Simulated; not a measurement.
All-electron atom: the hafnium ion Hf2+ in [Xe] 4f14 5d1 5f1 (not the ground configuration). All-electron calculation, Dirac Kohn-Sham, LDA (Slater exchange, VWN5 correlation), spin-unpolarised, spherical densities, finite nucleus; open shells fill j = l - 1/2 first; Fermi nuclear charge, rms radius 5.347 fm. Program: a radial shooting solver on a logarithmic mesh with Libxc functionals.

Normalised radial functions P(r) = r R(r) (large component), r in bohr:

| r | 5p3/2 |
|---|---|
| 0.0009624 | 0.0009 |
| 0.001129 | 0.0012 |
| 0.001336 | 0.0016 |
| 0.001568 | 0.0021 |
| 0.00184 | 0.0029 |
| 0.002159 | 0.0039 |
| 0.002534 | 0.0052 |
| 0.002973 | 0.0070 |
| 0.003489 | 0.0093 |
| 0.004128 | 0.0126 |
| 0.004844 | 0.0167 |
| 0.005684 | 0.0221 |
| 0.00667 | 0.0290 |
| 0.007828 | 0.0378 |
| 0.009186 | 0.0489 |
| 0.01078 | 0.0628 |
| 0.01275 | 0.0806 |
| 0.01496 | 0.1009 |
| 0.01756 | 0.1243 |
| 0.02061 | 0.1503 |
| 0.02418 | 0.1776 |
| 0.02838 | 0.2039 |
| 0.0333 | 0.2257 |
| 0.0394 | 0.2384 |
| 0.04623 | 0.2349 |
| 0.05425 | 0.2096 |
| 0.06367 | 0.1574 |
| 0.07471 | 0.0764 |
| 0.08768 | -0.0294 |
| 0.1029 | -0.1477 |
| 0.1217 | -0.2615 |
| 0.1428 | -0.3299 |
| 0.1676 | -0.3296 |
| 0.1967 | -0.2419 |
| 0.2308 | -0.0702 |
| 0.2709 | 0.1519 |
| 0.3179 | 0.3635 |
| 0.376 | 0.4960 |
| 0.4413 | 0.4783 |
| 0.5178 | 0.3039 |
| 0.6077 | 0.0054 |
| 0.7131 | -0.3477 |
| 0.8369 | -0.6728 |
| 0.9821 | -0.9004 |
| 1.162 | -0.9934 |
| 1.363 | -0.9445 |
| 1.6 | -0.7953 |
| 1.877 | -0.5957 |
| 2.203 | -0.3952 |
| 2.586 | -0.2300 |
| 3.034 | -0.1157 |
| 3.589 | -0.0472 |
| 4.212 | -0.0166 |
| 4.943 | -0.0047 |
| 5.8 | -0.0010 |
| 6.807 | -0.0002 |
| 7.988 | 0.0000 |
| 9.374 | 0.0000 |
| 11.09 | 0.0000 |
| 13.01 | 0.0000 |
| 15.27 | 0.0000 |
| 17.92 | 0.0000 |

5p3/2: eigenvalue -54.908 eV, 3 radial nodes at r = 0.0841, 0.243, 0.609 bohr, <r> = 1.36 bohr, 90 % of the charge inside 1.98 bohr.

Timing: the calculation behind this took 0.22 s of wall time on one thread (processor not recorded).
